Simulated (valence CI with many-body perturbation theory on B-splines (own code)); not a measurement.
E1 transitions of Fm XCV

Level of theory: configuration interaction combined with many-body perturbation theory (CI+MBPT): four valence electrons over a frozen Dirac-Fock core [He], radial functions for each j: 11 s, 11 p, 10 d, 8 f, 5 g, 2 h, with the one-electron correlation potential Σ1 (screened to all orders), the two-electron term Σ2, the three-electron term Σ3, Breit, model QED; selected single and double excitations, second order for the rest, scaled by the run's own slope (own B-spline code, finite nucleus).

The last digits are not significant, and no measured levels were compared; by estimate large intervals hold to a few tenths of a per cent, small ones and those within an open d or f shell to about a per cent. Among the levels kept, up to 1000 cm⁻¹ of a level comes from second order outside the variational space, and about a tenth of that is noise between levels of different J, which matters for small intervals.

Lines 101 to 150 of 583 in falling wavelength, among levels below 32537 eV, chosen from the strongest by gf and those to the six lowest levels. Wavelengths and rates use the calculated energies. Electric multipoles are in the length gauge with retardation, E1 and E2 with the static RPA response of the core. Weak lines are less certain than strong ones. Lines between different terms over intervals too small for the method are left out, as are lines whose strength nearly cancels. The highest levels of a list are the least certain.

Levels are named by their leading jj configuration (3d3/2^4 stands for four electrons in 3d with j = 3/2), which in mixed levels can hold well under half, so a name can repeat and another be missing. Letters in brackets count levels of one name in rising energy.

```csv
λ vac (Å),Upper,Lower,A (s⁻¹),S (a.u.) with core polarisation,S without
6.462,(2s^2 2p3/2 3d3/2) J=3,(2s^2 2p3/2 3p1/2) J=2,2.40e+13,2.24e-02,2.24e-02
6.455,(2s 2p1/2^2 3d3/2) J=2,(2s 2p1/2^2 3p1/2) J=1,2.44e+13,1.62e-02,1.62e-02
6.450,(2s 2p1/2^2 3p3/2) J=1,(2s 2p1/2^2 3s) J=0,2.31e+13,9.18e-03,9.18e-03
6.442,(2p1/2^2 2p3/2 3d3/2) J=3,(2p1/2^2 2p3/2 3p1/2) J=2,2.46e+13,2.27e-02,2.27e-02
6.435,(2s^2 2p3/2 3d3/2) J=1,(2s^2 2p3/2 3p1/2) J=1,1.99e+13,7.86e-03,7.86e-03
6.435,(2s 2p1/2 2p3/2 3d3/2) J=1 [a],(2s 2p1/2 2p3/2 3p1/2) J=2 [a],3.91e+12,1.54e-03,1.54e-03
6.433,(2s 2p1/2 2p3/2 3d3/2) J=2 [c],(2s 2p1/2 2p3/2 3p1/2) J=2 [c],6.66e+12,4.38e-03,4.38e-03
6.433,(2s^2 2p3/2 3d3/2) J=1,(2s^2 2p3/2 3p1/2) J=2,4.16e+12,1.64e-03,1.64e-03
6.432,(2s 2p1/2 2p3/2 3p3/2) J=1 [a],(2s 2p1/2 2p3/2 3s) J=1 [a],2.72e+13,1.07e-02,1.07e-02
6.432,(2s 2p1/2 2p3/2 3d3/2) J=2 [c],(2s 2p1/2 2p3/2 3p1/2) J=1 [b],1.72e+13,1.13e-02,1.13e-02
6.430,(2s 2p1/2 2p3/2 3d3/2) J=3 [a],(2s 2p1/2 2p3/2 3p1/2) J=2 [a],2.06e+13,1.89e-02,1.89e-02
6.429,(2s^2 2p1/2 3d3/2) J=2,(2s^2 2p1/2 3p1/2) J=1,2.46e+13,1.61e-02,1.61e-02
6.427,(2s 2p1/2 2p3/2 3d3/2) J=2 [a],(2s 2p1/2 2p3/2 3p1/2) J=1 [a],1.22e+13,7.99e-03,7.99e-03
6.425,(2p1/2^2 2p3/2 3d3/2) J=1,(2p1/2^2 2p3/2 3p1/2) J=1,2.07e+13,8.12e-03,8.12e-03
6.422,(2p1/2^2 2p3/2 3d3/2) J=1,(2p1/2^2 2p3/2 3p1/2) J=2,4.31e+12,1.69e-03,1.69e-03
6.418,(2s 2p1/2 2p3/2 3d3/2) J=3 [c],(2s 2p1/2 2p3/2 3p1/2) J=2 [c],2.41e+13,2.20e-02,2.20e-02
6.412,(2p1/2^2 2p3/2 3p3/2) J=1,(2p1/2^2 2p3/2 3s) J=1,2.44e+13,9.51e-03,9.51e-03
6.408,(2s 2p1/2 2p3/2 3d3/2) J=4,(2s 2p1/2 2p3/2 3p1/2) J=3,2.41e+13,2.82e-02,2.82e-02
6.408,(2p1/2^2 2p3/2 3p3/2) J=3,(2p1/2^2 2p3/2 3s) J=2,3.11e+13,2.83e-02,2.83e-02
6.400,(2s 2p1/2 2p3/2 3d3/2) J=1 [a],(2s 2p1/2 2p3/2 3p1/2) J=1 [a],2.09e+13,8.12e-03,8.12e-03
6.399,(2s 2p1/2 2p3/2 3p3/2) J=3 [c],(2s 2p1/2 2p3/2 3s) J=2 [c],3.06e+13,2.77e-02,2.77e-02
6.397,(2s 2p1/2 2p3/2 3p3/2) J=2 [b],(2s 2p1/2 2p3/2 3s) J=2 [b],1.99e+13,1.28e-02,1.28e-02
6.394,(2s 2p1/2 2p3/2 3p3/2) J=2 [c],(2s 2p1/2 2p3/2 3s) J=1 [c],2.98e+13,1.92e-02,1.92e-02
6.394,(2s^2 2p3/2 3d3/2) J=0,(2s^2 2p3/2 3p1/2) J=1,2.46e+13,3.17e-03,3.17e-03
6.390,(2s 2p1/2 2p3/2 3d3/2) J=1 [c],(2s 2p1/2 2p3/2 3p1/2) J=0,1.68e+13,6.47e-03,6.47e-03
6.389,(2s 2p1/2 2p3/2 3p3/2) J=2 [c],(2s 2p1/2 2p3/2 3s) J=2 [c],3.64e+12,2.34e-03,2.34e-03
6.387,(2s 2p1/2 2p3/2 3d3/2) J=1 [c],(2s 2p1/2 2p3/2 3p1/2) J=1 [b],5.36e+12,2.07e-03,2.07e-03
6.385,(2p1/2^2 2p3/2 3d3/2) J=0,(2p1/2^2 2p3/2 3p1/2) J=1,2.55e+13,3.28e-03,3.28e-03
6.385,(2s^2 2p3/2 3p3/2) J=1,(2s^2 2p3/2 3s) J=1,2.98e+13,1.15e-02,1.15e-02
6.378,(2s 2p1/2 2p3/2 3d3/2) J=3 [b],(2s 2p1/2 2p3/2 3p1/2) J=3,1.17e+13,1.05e-02,1.05e-02
6.376,(2s 2p1/2 2p3/2 3d3/2) J=0 [a],(2s 2p1/2 2p3/2 3p1/2) J=1 [a],2.57e+13,3.28e-03,3.28e-03
6.364,(2p1/2^2 2p3/2 3p3/2) J=1,(2p1/2^2 2p3/2 3s) J=2,5.14e+12,1.96e-03,1.96e-03
6.363,(2s 2p1/2 2p3/2 3p3/2) J=2 [a],(2s 2p1/2 2p3/2 3s) J=1 [a],1.31e+13,8.36e-03,8.36e-03
6.344,(2s^2 2p3/2 3p3/2) J=3,(2s^2 2p3/2 3s) J=2,3.67e+13,3.24e-02,3.24e-02
6.342,(2s 2p1/2 2p3/2 3d3/2) J=2 [b],(2s 2p1/2 2p3/2 3p1/2) J=3,5.97e+12,3.76e-03,3.76e-03
6.342,(2s 2p1/2 2p3/2 3p3/2) J=3 [b],(2s 2p1/2 2p3/2 3s) J=2 [b],1.40e+13,1.23e-02,1.23e-02
6.342,(2s 2p1/2 2p3/2 3p3/2) J=4,(2s 2p1/2 2p3/2 3s) J=3,3.63e+13,4.12e-02,4.12e-02
6.338,(2s^2 2p3/2 3p3/2) J=1,(2s^2 2p3/2 3s) J=2,6.25e+12,2.36e-03,2.36e-03
6.335,(2s^2 2p3/2 3d5/2) J=2,(2s 2p1/2 2p3/2 3s) J=2 [c],8.20e+12,5.14e-03,5.15e-03
6.334,(2s^2 2p1/2 3d3/2) J=1,(2s^2 2p1/2 3p1/2) J=1,8.94e+12,3.37e-03,3.37e-03
6.334,(2s 2p1/2 2p3/2 3p3/2) J=3 [a],(2s 2p1/2 2p3/2 3s) J=2 [a],3.63e+13,3.19e-02,3.19e-02
6.329,(2s 2p1/2 2p3/2 3d3/2) J=1 [d],(2s 2p1/2 2p3/2 3p1/2) J=2 [c],4.12e+12,1.55e-03,1.55e-03
6.328,(2s 2p1/2 2p3/2 3d3/2) J=1 [d],(2s 2p1/2 2p3/2 3p1/2) J=1 [b],7.60e+12,2.85e-03,2.85e-03
6.325,(2s 2p1/2 2p3/2 3d3/2) J=2 [d],(2s 2p1/2 2p3/2 3p1/2) J=2 [c],5.45e+12,3.40e-03,3.40e-03
6.324,(2s 2p1/2 2p3/2 3d3/2) J=2 [d],(2s 2p1/2 2p3/2 3p1/2) J=1 [b],3.22e+12,2.01e-03,2.01e-03
6.323,(2s 2p1/2 2p3/2 3p3/2) J=1 [b],(2s 2p1/2 2p3/2 3s) J=2 [b],2.90e+13,1.08e-02,1.08e-02
6.307,(2p1/2^2 2p3/2 3p3/2) J=2,(2p1/2^2 2p3/2 3s) J=1,1.41e+13,8.72e-03,8.72e-03
6.295,(2s 2p1/2 2p3/2 3p3/2) J=1 [c],(2s 2p1/2 2p3/2 3s) J=1 [c],1.33e+13,4.90e-03,4.90e-03
6.287,(2s 2p1/2 2p3/2 3d3/2) J=0 [b],(2s 2p1/2 2p3/2 3p1/2) J=1 [b],9.52e+12,1.17e-03,1.17e-03
6.287,(2s 2p1/2^2 3p3/2) J=2,(2s 2p1/2^2 3s) J=1,3.39e+13,2.08e-02,2.08e-02
```

The calculation behind this needed 94 s (wall time) on one thread of AMD EPYC 7R43 (Zen 3). The host was shared, so the time is rough.
